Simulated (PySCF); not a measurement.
Structure problem from calculated spectra and properties.

Elements present: B, C and H. Monoisotopic mass: 54.0812 u.

| Quantity | Value |
| --- | --- |
| Rotational structure | rotational constants A, B, C: 15.954, 4.319, 4.012 GHz [PBE0-D3(BJ)/def2-SVP] |
| Couplings | largest of the computed one-bond spin–spin couplings (means over like bonds): 11B–1H +137.7 (×2), 11B–1H +132.7, 13C–1H +132.4 (×2), 13C–1H +124.2 (×3), 13C–11B +52.1, 13C–11B +39.3, 13C–11B +35.1 Hz [B3LYP/pcJ-1, spin–dipole term left out for some pairs] |
| UV, strongest line | among the 10 lowest singlet transitions: S10 at 8.76 eV (142 nm, f = 0.017) [TDDFT CAM-B3LYP/def2-SVPD] |
| Polarisability | 54.6 au [CAM-B3LYP/def2-SVPD] |
| Valence photoelectron | vertical ionisation energy: 11.10 eV [ΔSCF CAM-B3LYP/def2-SVPD] |
| 13C NMR | chemical shifts (computed TMS as zero) by class: 65.9 (1 C), 20.7 (1 C) ppm [GIAO PBE0/pcSseg-1] |

The electronic properties come from PySCF, for the isolated species, density fitting. Levels stand in brackets. Geometry: PBE0-D3(BJ)/def2-SVP, one conformer, isolated molecule. NMR values are class means; diastereotopic atoms form classes of their own.

Problem. Which formula fits the mass and the elements?

Solution. C2H8B2 (calculated 54.0812). No other formula that holds each of these elements comes within 0.0003 u with a fitting electron parity and a possible valence count.

Problem. What is the compound? Reason from the data.

Solution. Numbering: `[BH2:1][CH2:2][BH:3][CH3:4]`. 2 carbons fall into 2 classes; from least to most shielded: sp3 carbon bound to boron [C2] (65.9 ppm), sp3 carbon bound to boron [C4] (20.7 ppm). The couplings run between: +137.7 Hz, three-coordinate boron [B1] and its hydrogen (with 1 like pair); +132.7 Hz, three-coordinate boron [B3] and its hydrogen; +132.4 Hz, sp3 carbon bound to boron [C2] and its hydrogen (with 1 like pair); +124.2 Hz, sp3 carbon bound to boron [C4] and its hydrogen (with 2 like pairs); +52.1 Hz, sp3 carbon bound to boron [C4] and three-coordinate boron [B3]; +39.3 Hz, sp3 carbon bound to boron [C2] and three-coordinate boron [B1]; +35.1 Hz, sp3 carbon bound to boron [C2] and three-coordinate boron [B3]. The first electron is taken from the HOMO, whose largest Löwdin shares are 0.22 on a three-coordinate boron, 0.18 on an sp3 carbon bound to boron, 0.16 on a B–H hydrogen and 0.12 on a three-coordinate boron. The optimised geometry has point group C1 and is an asymmetric top. Structure: `BCBC` (C2H8B2). Computed isomers that give other values at the same levels: `BB(C)C` (13C chemical shifts (computed TMS as zero) by class: 13.0 (2 C) ppm). The assignments are read from this structure; whether some other isomer fits the data as well wasn't checked.

Shape of the structure used: `[BH2:1][CH2:2][BH:3][CH3:4]`: B1–C2–B3–C4 -92°.

Wall-clock times with 12 atoms in the input: PBE0/pcSseg-1 NMR shielding (2 runs), 5 to 5.1 s each; PBE0-D3(BJ)/def2-SVP geometry optimisation, 10 s; B3LYP/pcJ-1 indirect spin-spin coupling, 12 s; TDDFT CAM-B3LYP/def2-SVPD, 80 s. They ran on one thread (processor not recorded). This isn't a like-for-like benchmark.
